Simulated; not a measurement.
U33+, 59 electrons, occupied as [Kr] 4d10 4f13 (the NIST ground configuration).

Calculated with a radial shooting solver on a logarithmic mesh with Libxc functionals: Dirac Kohn-Sham, BLYP, spin-unpolarised, spherical densities, finite nucleus; open shells are shared between the two j in proportion to 2j + 1; Fermi nuclear charge, rms radius 5.8571 fm.

Energy parts (eV):
| part | energy |
|---|---|
| total | -749401.31 |
| kinetic | 918492.73 |
| electron-nucleus | -1871485.45 |
| Hartree | 215564.30 |
| exchange-correlation | -11972.90 |

Orbitals (lengths in bohr, moments of r in powers of bohr):
orbital     occ.  eigenvalue (eV)      <r^2>
1s1/2          2        -116710.0  0.0002621
2s1/2          2        -22637.35   0.003857
2p1/2          2        -21893.51   0.002654
2p3/2          4        -18061.66   0.003816
3s1/2          2        -6459.745    0.02487
3p1/2          2        -6116.741    0.02230
3p3/2          4        -5230.197    0.02837
3d3/2          4        -4679.501    0.02125
3d5/2          6        -4499.011    0.02287
4s1/2          2        -2353.653     0.1127
4p1/2          2        -2197.514     0.1118
4p3/2          4        -1958.016     0.1368
4d3/2          4        -1707.001     0.1338
4d5/2          6        -1661.747     0.1413
4f5/2    5.57143        -1333.803     0.1275
4f7/2    7.42857        -1321.410     0.1308

The highest occupied level is 4f7/2 at -1321.4 eV. For comparison, the ionisation energy in NIST's Atomic Spectra Database is 1290 eV (theoretical). In exact Kohn-Sham theory the highest level is minus the ionisation energy; the functional's error, spin-orbit coupling or QED terms that a run lacks, the filling of open shells and the uncertainty of a tabulated value can all part the two. The density falls to 0.001 e/bohr^3 at r = 1.10 bohr. The electron density at the nucleus is 6.123e+06 e/bohr^3.

Beside tabulated values, note that spin-unpolarised runs miss the spin-polarisation part of the exchange energy of open shells.

Cost: the run behind this took 0.15 s on one thread (processor not recorded).
